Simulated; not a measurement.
Values are calculated unless marked as measured or tabulated.
Correlation energies from several functionals, in hartree. Species: B+ [He] 2s2; Lr+ [Rn] 5f14 7s2; He+ 1s1; K4+ [Ne] 3s2 3p3; Sc3+ [Ar]. Code: a radial shooting solver on a logarithmic mesh with Libxc functionals. Model: non-relativistic Kohn-Sham, exchange-only LDA, spin-polarised, spherical densities, point nucleus. Every spin shell is full or empty, so the densities are truly spherical. Functionals are evaluated on that one density, not self-consistently.

functional         B+      Lr+         He+       K4+      Sc3+
PW92         -0.25107  -11.047   -0.029152   -1.2608   -1.5495
Chachiyo     -0.24545  -10.936   -0.028933   -1.2363   -1.5238
PBE         -0.091246  -6.6525  -0.0060741  -0.57199  -0.75227
PBEsol       -0.11213  -7.4050  -0.0083423  -0.67401  -0.87308
LYP          -0.10672  -5.6806           0  -0.63277  -0.80259
P86          -0.10050  -7.4483   0.0022546  -0.65803  -0.85914
PW91         -0.10208  -7.1148  -0.0071917  -0.63703  -0.82712
AM05         -0.21999  -10.465   -0.025463   -1.1441   -1.4113
OP (B88)     -0.11195  -5.5952           0  -0.60513  -0.78366
TPSS        -0.092948  -6.6499           0  -0.57838  -0.75669
revTPSS     -0.098274  -6.6982           0  -0.59139  -0.77198
SCAN        -0.090803  -6.7302           0  -0.57391  -0.73727
Tao-Mo      -0.069979  -6.5345           0  -0.52637  -0.69826

Timing: 5 timed runs behind this needed 0.04 to 0.31 s of wall time each (median 0.1 s), on one thread (processor not recorded).
